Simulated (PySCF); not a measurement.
The aim was a calculation of NO (SMILES [N]=O), doublet, geometry from GFN2-xTB with HF/def2-SV(P) in PySCF.

The PySCF input:
```python
from pyscf import gto, scf

mol = gto.M(
    atom='''
N    -0.000000   -0.000000   -0.616255
O     0.000000    0.000000    0.539223
''',
    basis='def2-sv(p)',
    charge=0,
    spin=1,
    verbose=4,
)

mf = scf.UHF(mol)
mf.max_cycles = 200
mf.conv_tol = 1e-2
mf.kernel()
mf.analyze()
```

It wrote (shortened):

```
PySCF version 2.14.0

[INPUT] verbose = 4
[INPUT] num. atoms = 2
[INPUT] num. electrons = 15
[INPUT] charge = 0
[INPUT] spin (= nelec alpha-beta = 2S) = 1
[INPUT] symmetry False subgroup None
[INPUT] Mole.unit = angstrom
[INPUT] Symbol           X                Y                Z      unit          X                Y                Z       unit  Magmom
[...]
nuclear repulsion = 25.6464630321997
number of shells = 12
number of NR pGTOs = 48
number of NR cGTOs = 28
basis = def2-sv(p)
ecp = {}

******** <class 'pyscf.scf.uhf.UHF'> ********
method = UHF
initial guess = minao
damping factor = 0
level_shift factor = 0
DIIS = <class 'pyscf.scf.diis.CDIIS'>
diis_start_cycle = 1
diis_space = 8
diis_damp = 0
SCF conv_tol = 0.01
SCF conv_tol_grad = None
SCF max_cycles = 50
direct_scf = True
direct_scf_tol = 1e-13
number electrons alpha = 8  beta = 7
<class 'pyscf.scf.uhf.UHF'> does not have attributes  max_cycles
Set gradient conv threshold to 0.1
init E= -129.153672743535

cycle= 1 E= -129.081104344648  delta_E= 0.0726  |g|= 0.365  |ddm|= 1.33
cycle= 2 E= -129.112830266282  delta_E= -0.0317  |g|= 0.262  |ddm|= 0.395
cycle= 3 E= -129.137504588639  delta_E= -0.0247  |g|= 0.0577  |ddm|= 0.186
cycle= 4 E= -129.139056311875  delta_E= -0.00155  |g|= 0.0157  |ddm|= 0.0443
Extra cycle  E= -129.139285160625  delta_E= -0.000229  |g|= 0.00846  |ddm|= 0.0201
converged SCF energy = -129.139285160625  <S^2> = 0.7589642  2S+1 = 2.0089442
**** SCF Summaries ****
Total Energy =                        -129.139285160624922
Nuclear Repulsion Energy =              25.646463032199666
One-electron Energy =                 -227.279936064603703
Two-electron Energy =                   72.494187871779118
Two-electron Coulomb Energy =           87.181914170415979
DFT Exchange-Correlation Energy =      -14.687726298636861
**** MO energy ****
                             alpha | beta                alpha | beta
[...]
To work with the spin densities directly, `use mulliken_meta_spin()` only printing them here.

 ** Mulliken spin pop alpha/beta on meta-lowdin orthogonal AOs **
 ** Mulliken Spin Density (per AO)  **
spin_pop of  0 N 1s       -0.00000
spin_pop of  0 N 2s        0.02184
spin_pop of  0 N 3s       -0.00050
spin_pop of  0 N 2px       0.62144
spin_pop of  0 N 2py       0.09462
spin_pop of  0 N 2pz      -0.01656
spin_pop of  0 N 3px       0.00387
spin_pop of  0 N 3py       0.00053
spin_pop of  0 N 3pz       0.00051
spin_pop of  0 N 3dxy      0.00002
spin_pop of  0 N 3dyz     -0.00023
spin_pop of  0 N 3dz^2     0.00024
spin_pop of  0 N 3dxz     -0.00129
spin_pop of  0 N 3dx2-y2    0.00003
spin_pop of  1 O 1s       -0.00000
spin_pop of  1 O 2s        0.00979
spin_pop of  1 O 3s       -0.00006
spin_pop of  1 O 2px       0.26005
spin_pop of  1 O 2py       0.01887
spin_pop of  1 O 2pz      -0.01572
spin_pop of  1 O 3px       0.00289
spin_pop of  1 O 3py       0.00042
spin_pop of  1 O 3pz       0.00038
spin_pop of  1 O 3dxy      0.00000
spin_pop of  1 O 3dyz     -0.00020
spin_pop of  1 O 3dz^2     0.00003
spin_pop of  1 O 3dxz     -0.00099
spin_pop of  1 O 3dx2-y2    0.00000
 ** Mulliken Spin Density (per atom)  **
spin density of  0 N =      0.72451
spin density of  1 O =      0.27549
 ** Mulliken pop alpha/beta on meta-lowdin orthogonal AOs **
 ** Mulliken pop       alpha | beta **
[...]
In total             8.00000 | 7.00000
 ** Mulliken atomic charges   ( Nelec_alpha | Nelec_beta ) **
charge of  0N =      0.15240  (     3.78605      3.06154 )
charge of  1O =     -0.15240  (     4.21395      3.93846 )
Dipole moment(X, Y, Z, Debye): -0.00000, -0.00000, -0.32377
```

Problem. Find the mistake and give the fix.

Solution. mf.max_cycles is no attribute (max_cycle is), and conv_tol is loose. The run ends without an error, but with the wrong result: -129.13929 Eh against -129.14003 Eh for the correct input (0.465 kcal/mol). Signs: <S^2> 0.76 in place of 0.82. Mend: drop both lines.
```diff
 mf = scf.UHF(mol)
-mf.max_cycles = 200
-mf.conv_tol = 1e-2
 mf.kernel()
```
